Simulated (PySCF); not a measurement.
In2(mu-Cl)2(Me)4 (C₄H₁₂Cl₂In₂), SMILES [CH3][In]([CH3])[Cl].[CH3][In]([CH3])[Cl] (of the two monomers; the molecule is their bridged dimer), neutral, multiplicity 1. Atoms are numbered in the order given.

```xyz
20

In     1.8785    -0.0135     0.0306
In    -1.8783     0.0136     0.0394
Cl     0.0141     1.8112    -0.2634
C      2.1503    -0.0326     2.1744
H      2.2804    -1.0690     2.5173
H      1.2447     0.3932     2.6280
H      3.0239     0.5650     2.4712
C      2.8510    -0.0098    -1.8973
H      3.7939    -0.5742    -1.8689
H      3.0527     1.0278    -2.1998
H      2.1648    -0.4747    -2.6183
Cl    -0.0154    -1.8123    -0.2561
C     -2.1397     0.0411     2.1845
H     -3.0124    -0.5545     2.4879
H     -2.2671     1.0790     2.5241
H     -1.2321    -0.3838     2.6352
C     -2.8602     0.0027    -1.8836
H     -3.0781    -1.0349    -2.1744
H     -2.1714     0.4506    -2.6128
H     -3.7950     0.5806    -1.8563
```
Charge 0, spin multiplicity 1.

Coordinates come from a B3LYP-D3(BJ)/def2-SVP optimisation. The isomer is the one that the SMILES or the coordinates give; other isomers of the formula were not compared. The def2 effective core potentials stand for the cores of In; spin–orbit coupling is left out.

The numbers are results of ωB97X/def2-SVP in PySCF, not measurements.

ESP charges are fitted to the potential on shells at 1.4 to 2.0 van der Waals radii. Atomic charges (e):

| atom | Mulliken | ESP fit |
|---|---|---|
| In1 | [?] | 0.80 |
| In2 | [?] | 0.80 |
| Cl3 | [?] | -0.38 |
| C4 | [?] | -0.72 |
| H5 | [?] | 0.17 |
| H6 | [?] | 0.16 |
| H7 | [?] | 0.17 |
| C8 | [?] | -0.68 |
| H9 | [?] | 0.16 |
| H10 | [?] | 0.16 |
| H11 | [?] | 0.15 |
| Cl12 | [?] | -0.38 |
| C13 | [?] | -0.72 |
| H14 | [?] | 0.17 |
| H15 | [?] | 0.17 |
| H16 | [?] | 0.16 |
| C17 | [?] | -0.68 |
| H18 | [?] | 0.16 |
| H19 | [?] | 0.15 |
| H20 | [?] | 0.16 |

Question: What belongs in the gaps? (An estimate is asked for; the answer gives what the named calculation found.)

Answer: 
- In1, Mulliken: 0.58
- In2, Mulliken: 0.58
- Cl3, Mulliken: -0.37
- C4, Mulliken: -0.30
- H5, Mulliken: 0.07
- H6, Mulliken: 0.06
- H7, Mulliken: 0.06
- C8, Mulliken: -0.30
- H9, Mulliken: 0.06
- H10, Mulliken: 0.07
- H11, Mulliken: 0.07
- Cl12, Mulliken: -0.37
- C13, Mulliken: -0.30
- H14, Mulliken: 0.06
- H15, Mulliken: 0.07
- H16, Mulliken: 0.06
- C17, Mulliken: -0.30
- H18, Mulliken: 0.07
- H19, Mulliken: 0.07
- H20, Mulliken: 0.06
